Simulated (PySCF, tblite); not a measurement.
Question: Give a GFN2-xTB geometry of `C=C[C@](C)(COC)OC`.

Answer: 
```
atom  x, y, z in Å
C1    -0.7602   -0.1908    2.3133
C2    -0.3166   -0.7634    1.2103
C3    -0.3840   -0.1190   -0.1569
C4    -0.4323   -1.1925   -1.2491
C5     0.8794    0.7432   -0.3511
O6     2.0273   -0.0561   -0.2119
C7     3.2137    0.6760   -0.3707
O8    -1.4503    0.8203   -0.2613
C9    -2.7490    0.2768   -0.2497
H10   -1.2202    0.7839    2.2903
H11   -0.6851   -0.6689    3.2752
H12    0.1562   -1.7339    1.2320
H13   -1.2147   -1.9209   -1.0496
H14   -0.6133   -0.7267   -2.2155
H15    0.5277   -1.6997   -1.2737
H16    0.8454    1.2053   -1.3494
H17    0.8707    1.5486    0.3971
H18    4.0343   -0.0284   -0.2509
H19    3.2667    1.1350   -1.3661
H20    3.2974    1.4678    0.3841
H21   -3.4233    1.1235   -0.1296
H22   -2.8902   -0.4193    0.5830
H23   -2.9843   -0.2339   -1.1896
```

Orientation and origin are arbitrary. Atoms count from 1 in this order. Of the pairs four or more bonds apart, O6···H15 is among the closest relative to their van der Waals radii: 2.47 Å, 91 % of the sum of Bondi's values. The C–O distances run from 1.403 Å (O6–C7, drawn single) to 1.425 Å (C3–O8, drawn single), a spread of 0.022 Å. The C–C distances run from 1.320 Å (C1=C2, drawn double) to 1.542 Å (C3–C5, drawn single), a spread of 0.222 Å.

Bonds between heavy atoms (Å): C1=C2 1.320, C2–C3 1.513, C3–C4 1.532, C3–C5 1.542, C5–O6 1.406, O6–C7 1.403, C3–O8 1.425, O8–C9 1.408.

Computed geometry: GFN2-xTB, gas phase.

Point group: C1 (no symmetry element, even within 0.4 Å). Its GFN2-xTB frequencies are all real (lowest 53 cm⁻¹). One conformer, not necessarily the lowest (C1–C2–C3–C4 -153°, C2–C3–C5–O6 58°, C3–C5–O6–C7 180°, C2–C3–O8–C9 -69°). 3 starts were optimised and ended at 0.00, 0.26 and 3.07 kcal/mol (GFN2-xTB); the lowest of these is shown.

One of the runs behind this, the PBE0/pcSseg-1 NMR shielding run (23 atoms in its input), took 64 s of wall time on one thread (processor not recorded).
